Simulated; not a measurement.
Reactions of BFGeH5NO, SMILES `N[BH][GeH]([OH])[F]`.

Gas-phase electronic energies from the program, PBE0-D4/def2-TZVP geometries. CCSD(T)/CBS adds triple-zeta CCSD(T) − MP2 to the extrapolated MP2 energy (def2 sets, frozen cores). This one scheme is used for every species. Functionals use def2-TZVPP. Elements past krypton have def2 core potentials. For Br, Ge, Sb, Sn outer-core shells are correlated without core-valence functions, which leaves a few kJ/mol of doubt a bond. Scalar relativity is left out up to krypton. Each species was taken in one conformer, which may not be the lowest.

```json
{"reaction": "`N[BH][GeH]([OH])[F]` + `[CH3][AlH][GeH3]` → `[OH][GeH]([F])[GeH3]` + `[CH3][AlH][BH]N`", "PBE0-D4 (kcal/mol)": "10.7", "PBE-D4 (kcal/mol)": "10.7", "CCSD/CBS(def2) (kcal/mol)": "11.1"}
{"reaction": "`N[BH][GeH]([OH])[F]` + GeH₄ → `[OH][GeH]([F])[GeH3]` + `BN`", "PBE0-D4 (kcal/mol)": "-5.1", "PBE-D4 (kcal/mol)": "-4.8", "CCSD/CBS(def2) (kcal/mol)": "-5.1"}
{"reaction": "`N[BH][GeH]([OH])[F]` + `N[CH2][SnH3]` → `N[BH][SnH3]` + `N[CH2][GeH]([OH])[F]`", "PBE0-D4 (kcal/mol)": "-2.2", "PBE-D4 (kcal/mol)": "-1.2", "CCSD/CBS(def2) (kcal/mol)": "-2.3"}
{"reaction": "`N[BH][GeH]([OH])[F]` + H₂O → `[OH][GeH2][F]` + `NBO`", "PBE0-D4 (kcal/mol)": "-25.1", "PBE-D4 (kcal/mol)": "-23.7", "CCSD/CBS(def2) (kcal/mol)": "-25.4"}
{"reaction": "`N[BH][GeH]([OH])[F]` + `NC[SiH3]` → `NBC(N)[SiH3]` + `[OH][GeH2][F]`", "PBE0-D4 (kcal/mol)": "0.3", "PBE-D4 (kcal/mol)": "1.2", "CCSD/CBS(def2) (kcal/mol)": "0.7"}
{"reaction": "`N[BH][GeH]([OH])[F]` + `FBr` → `[OH][GeH]([F])[F]` + `NBBr`", "PBE0-D4 (kcal/mol)": "-92.6", "PBE-D4 (kcal/mol)": "-86.9", "CCSD/CBS(def2) (kcal/mol)": "-96.2"}
{"reaction": "`N[BH][GeH]([OH])[F]` + `[CH3][SbH2]` → `N[BH][SbH2]` + `[CH3][GeH]([OH])[F]`", "PBE0-D4 (kcal/mol)": "-7.1", "PBE-D4 (kcal/mol)": "-5.7", "CCSD/CBS(def2) (kcal/mol)": "-7.4"}
{"reaction": "`N[BH][GeH]([OH])[F]` + `NCN` → `N[CH2][GeH]([OH])[F]` + `NBN`", "PBE0-D4 (kcal/mol)": "-29.7", "PBE-D4 (kcal/mol)": "-28.0", "CCSD/CBS(def2) (kcal/mol)": "-31.1"}
{"reaction": "`N[BH][GeH]([OH])[F]` + `O[SiH2]F` → `NBO[SiH2]F` + `[OH][GeH2][F]`", "PBE0-D4 (kcal/mol)": "-25.4", "PBE-D4 (kcal/mol)": "-23.4", "CCSD/CBS(def2) (kcal/mol)": "-26.7"}
{"reaction": "`N[BH][GeH]([OH])[F]` + `COC(=N)Cl` → `C[O][GeH]([OH])[F]` + `N=C(Cl)BN`", "PBE0-D4 (kcal/mol)": "-19.6", "PBE-D4 (kcal/mol)": "-18.9", "CCSD/CBS(def2) (kcal/mol)": "-23.9"}
```

Give the CCSD(T)/CBS values in the same order. (Best estimate.)

Computed: 11.3, -4.7, -2.0, -24.6, 0.7, -95.0, -7.1, -30.5, -25.9, -23.7 kcal/mol.

Largest T1 diagnostic: 0.014, for `N[BH][SbH2]`.

Wall times of runs on species here (2 to 14 atoms): PBE-D4/def2-TZVPP single point (27 runs), 0.25 to 5.5 s each on 2 to 4 threads; PBE0-D4/def2-TZVPP single point (27 runs), 0.2 to 6.5 s each on 2 to 4 threads; PBE0-D4/def2-TZVP relaxation (27 runs), 0.8 s to 2.1 min each on 2 to 4 threads, plus one NVIDIA H100 GPU for one of the runs; CCSD(T)/def2-TZVPP single point (27 runs), 0.3 s to 11 min each on 2 to 4 threads, plus one NVIDIA H100 GPU for 3 of the runs; PBE0-D4/def2-TZVP vibrational analysis (22 runs), 0.8 s to 4.4 min each on 2 to 4 threads. They ran on various AMD EPYC and Arm Neoverse processors (where recorded). Some hosts and some GPUs were shared with other jobs. The program was a development build.
